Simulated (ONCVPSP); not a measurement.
**PBEsol ONCV dataset for tungsten (W), scalar-relativistic all-electron reference.**

```json
{
  "Element": "W (Z = 74)",
  "Generator": "ONCVPSP 4.0.1",
  "Type": "optimised norm-conserving Vanderbilt (ONCV)",
  "Functional": "PBEsol",
  "Relativity": "scalar-relativistic",
  "Frozen core": "[Kr] 4d10 4f14",
  "Valence charge": "14",
  "Reference configuration": "5s2 5p6 5d4 (charge +2)",
  "Partial waves": "5s: rc 1.40 bohr, ncon 4, nbas 8, qcut 11.1 1/bohr, 2 projectors, debl 2.4 Ha; 5p: rc 1.85 bohr, ncon 5, nbas 9, qcut 9.4 1/bohr, 1 projector; 5d: rc 2.75 bohr, ncon 5, nbas 10, qcut 5.9 1/bohr, 2 projectors, debl 1.7 Ha",
  "Local potential": "polynomial inside 1.40 bohr (lpopt 3, dvloc0 4 Ha)",
  "Core correction": "Teter function fitted to the true core (icmod 2), fcfact 0.7"
}
```

All-electron outer shells of the reference configuration (PBEsol, scalar-relativistic, ld1.x):

```json
{"shell": "5p", "level (eV)": "-59.32", "outermost node (bohr)": "0.57", "outermost maximum (bohr)": "1.09"}
{"shell": "4f", "level (eV)": "-49.33", "outermost node (bohr)": "–", "outermost maximum (bohr)": "0.43"}
{"shell": "5d", "level (eV)": "-19.91", "outermost node (bohr)": "0.63", "outermost maximum (bohr)": "1.47"}
```

Question: Is a potential produced?

Answer: No. ONCVPSP 4.0.1 stopped with "ERROR pspot: first pseudo wave function has node, program will stop": the optimised pseudo-wave of the first projector has a node, so the radial equation cannot be inverted for a potential. It happened in the s channel.

Time and hardware: the ONCVPSP run behind this lasted 0.28 s of wall time on one thread (processor not recorded).
